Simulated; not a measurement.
Values are calculated unless marked as measured or tabulated.
All-electron atom: Ts in [Rn] 5f14 6d10 7s2 7p5 (a chosen configuration; the ground configuration is not known). Level of theory: scalar-relativistic Kohn-Sham, HCTH/407, spin-polarised, spherical densities, finite nucleus; open shells are filled with parallel spins first (spin-orbit coupling, left out, can overturn this in heavy ions); Fermi nuclear charge, rms radius 6.13 fm (estimated from 0.836 A^(1/3) + 0.57 fm) (a radial shooting solver on a logarithmic mesh with Libxc functionals). Some entries of the table are withheld. Estimate them.

| orbital | occ. | eigenvalue (eV) | <1/r> (bohr^-1) |
|---|---|---|---|
| 1s up | 1 | -217203.5 | 211.6 |
| 1s down | 1 | -217203.5 | 211.6 |
| 2s up | 1 | -45283.05 | 49.89 |
| 2s down | 1 | -45283.04 | 49.89 |
| 2p up | 3 | -32846.29 | 33.37 |
| 2p down | 3 | -32846.28 | 33.37 |
| 3s up | 1 | -12287.20 | 17.50 |
| 3s down | 1 | -12287.20 | 17.50 |
| 3p up | 3 | -8990.149 | 13.09 |
| 3p down | 3 | -8990.142 | 13.09 |
| 3d up | 5 | -7176.280 | 11.67 |
| 3d down | 5 | -7176.274 | 11.67 |
| 4s up | 1 | -3603.771 | 7.614 |
| 4s down | 1 | -3603.763 | 7.614 |
| 4p up | 3 | -2538.587 | 5.988 |
| 4p down | 3 | -2538.578 | 5.988 |
| 4d up | 5 | -1849.983 | 5.327 |
| 4d down | 5 | -1849.973 | 5.327 |
| 4f up | 7 | -1235.001 | 4.950 |
| 4f down | 7 | -1234.992 | 4.950 |
| 5s up | 1 | -988.3011 | 3.628 |
| 5s down | 1 | -988.2842 | 3.627 |
| 5p up | 3 | -628.8520 | 2.895 |
| 5p down | 3 | -628.8360 | 2.895 |
| 5d up | 5 | -373.1173 | 2.482 |
| 5d down | 5 | -373.0963 | 2.482 |
| 6s up | 1 | -207.6298 | 1.699 |
| 6s down | 1 | -207.5845 | 1.699 |
| 5f up | 7 | -142.3177 | 2.073 |
| 5f down | 7 | -142.2896 | 2.073 |
| 6p up | 3 | -104.1480 | 1.302 |
| 6p down | 3 | -104.1212 | 1.302 |
| 6d up | 5 | -31.9063 | (1) |
| 6d down | 5 | -31.7947 | (2) |
| 7s up | 1 | -25.1229 | 0.6949 |
| 7s down | 1 | -24.6800 | 0.7001 |
| 7p up | 3 | (3) | 0.4470 |
| 7p down | 2 | (4) | 0.4421 |

Answer. 
(1) 6d up <1/r> (bohr^-1): 0.9658
(2) 6d down <1/r> (bohr^-1): 0.9686
(3) 7p up eigenvalue (eV): -6.5725
(4) 7p down eigenvalue (eV): -5.8860

The run behind this needed 0.53 s of wall time on one thread (processor not recorded).
